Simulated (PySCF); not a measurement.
From one molecule to another.

First species: C6H6FNO2.
SMILES with atom numbers: `[CH3:1][O:2][c:3]1[cH:4][c:5]([F:6])[cH:7][cH:8][n+:9]1[O-:10]` (hydrogens: H11, H12, H13 on C1; H14 on C4; H15 on C7; H16 on C8)

Geometry (GFN2-xTB, Å), atoms numbered from 1 in this order:
```xyz
16
C6H6FNO2 angstrom
C      2.0911    0.7531    1.5861
O      1.6127    0.7402    0.2456
C      0.4335    0.2299   -0.1222
C      0.1416    0.3086   -1.4784
C     -1.0518   -0.1889   -1.9635
F     -1.3205   -0.1063   -3.2751
C     -1.9627   -0.7688   -1.0966
C     -1.6294   -0.8237    0.2342
N     -0.4670   -0.3444    0.7368
O     -0.2479   -0.4412    1.9816
H      2.2022   -0.2548    1.9833
H      3.0652    1.2360    1.5162
H      1.4367    1.3262    2.2415
H      0.8658    0.7642   -2.1323
H     -2.9000   -1.1637   -1.4488
H     -2.2771   -1.2573    0.9802
```

Second species: C5H9NO2Si.
SMILES: `Oc1cnc(CC[SiH3])o1`

Levels: PBE0/pcSseg-1 for dipole moment, HOMO energy, LUMO energy and HOMO–LUMO gap; GFN2-xTB for rotational constant A and rotational constant C. Geometries: GFN2-xTB. Each structure is a single optimised conformer of the isolated species, non-relativistic unless stated. Electronic properties by PySCF.

Dipoles, sizes and rotational constants follow the conformer. The torsions of the flexible species, by atom-mapped SMILES:
- `[CH3:1][O:2][c:3]1[cH:4][c:5]([F:6])[cH:7][cH:8][n+:9]1[O-:10]`: C1–O2–C3–C4 180°
- `[OH:1][c:2]1[cH:3][n:4][c:5]([CH2:6][CH2:7][SiH3:8])[o:9]1`: N4–C5–C6–C7 -102°, C5–C6–C7–Si8 -57°, H–O1–C2–C3 178°

Values for the first species:

| Quantity | Value |
| --- | --- |
| Dipole moment | 0.90 D |
| HOMO energy | -6.06 eV |
| LUMO energy | -1.13 eV |
| HOMO–LUMO gap | 4.93 eV |
| Rotational constant A | 2.775 GHz |
| Rotational constant C | 0.734 GHz |

Problem. Estimate the same properties for the second species, and the change in each.

Solution. 
| property | first | second | second less first |
| --- | --- | --- | --- |
| dipole moment | 0.90 D | 2.28 D | +1.38 D |
| HOMO energy | -6.06 eV | -6.34 eV | -0.28 eV |
| LUMO energy | -1.13 eV | 0.18 eV | +1.31 eV |
| HOMO–LUMO gap | 4.93 eV | 6.52 eV | +1.59 eV |
| rotational constant A | 2.775 GHz | 2.310 GHz | -0.465 GHz |
| rotational constant C | 0.734 GHz | 0.764 GHz | +0.030 GHz |

On the first: A dipole of 0.90 D is allowed in Cs, and pure rotational transitions are dipole-allowed. The dipole equals about 3.0 × 10⁻³⁰ C·m (1 D = 3.33564 × 10⁻³⁰ C·m). GFN2-xTB frequencies show an imaginary mode (34i cm⁻¹), so this geometry is no minimum at that level.

On the second: In atomic units the dipole is 0.90 e·bohr (1 au = 2.5417 D). A dipole of 2.28 D is allowed in C1, and pure rotational transitions are dipole-allowed.

Time and hardware: of two timed runs behind this (PBE0/pcSseg-1 NMR shielding; inputs of 16 to 18 atoms), the shorter took 21 s of wall time and the longer 45 s, on one thread of AMD EPYC 9B45 (where recorded). Some hosts were shared, so the times are rough.
